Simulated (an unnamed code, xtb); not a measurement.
## Isomers of C3H6OSi in order of energy

5 gas-phase structures of C3H6OSi, from a drawn sample of its isomers (lower ones may exist). Each was relaxed with GFN2-xTB; where two conformers were screened, the lower at r2SCAN-D4/def2-SVP is listed:

A. `C1=CO[SiH2]C1`, a singlet
B. `O[Si@@H]1C=CC1`, a singlet
C. `C#CC[SiH2]O`, a singlet
D. `CC1=CO[SiH2]1`, a singlet
E. `CC#C[SiH2]O`, a singlet

**Question.** Estimate their order in r2SCAN-D4/def2-SVP energy at these geometries, lowest first.

**Answer.** Calculated order at r2SCAN-D4/def2-SVP: A (0.0), B (5.1), E (15.1), D (21.3), C (25.8) kcal/mol. CCSD(T)/def2-SVP + ΔMP2/def2-TZVPP after further relaxation puts B lowest instead.

Energies above the lowest of each column, in kcal/mol; the last columns are at PBE0-D3(BJ)/def2-SVP geometries and were run for some of them only (a dash: not run or not comparable):

| structure | GFN2-xTB | HF/STO-3G | r2SCAN-D4/def2-SVP | PBE0-D3(BJ)/def2-SVP | CCSD(T)/def2-SVP + ΔMP2/def2-TZVPP |
| --- | --- | --- | --- | --- | --- |
| A | 0.0 | 0.0 | 0.0 | 0.0 | 1.2 |
| B | 27.9 | 32.6 | 5.1 | 3.8 | 0.0 |
| E | 21.9 | 40.4 | 15.1 | 18.5 | 8.5 |
| D | 24.4 | 31.5 | 21.3 | – | – |
| C | 29.1 | 52.1 | 25.8 | – | – |

CCSD(T)/def2-SVP + ΔMP2/def2-TZVPP puts B lowest of those it was run on; GFN2-xTB picks A, HF/STO-3G picks A, r2SCAN-D4/def2-SVP picks A, PBE0-D3(BJ)/def2-SVP picks A. CCSD(T)/def2-SVP + ΔMP2/def2-TZVPP orders those it was run on as B (0.0), A (1.2), E (8.5) kcal/mol. Flexible structures stand in one conformer each, not always the lowest. Frequencies (PBE0-D3(BJ)/def2-SVP) were run for A, B, E alone. The ΔMP2 step shifts differences by up to 4.7 kcal/mol, which makes them less sure. ΔMP2 is the change of the MP2 energy from the smaller to the larger basis.

Over these structures GFN2-xTB departs from r2SCAN-D4/def2-SVP by 6.2 kcal/mol on average once a common shift is removed. The r2SCAN-D4/def2-SVP energy: about 2 s on a shared host (unnamed code).

Hardware for the timed runs behind this: 2 threads of Intel Xeon at 2.7 GHz. The machines were shared with other jobs. The unnamed code was a development build.
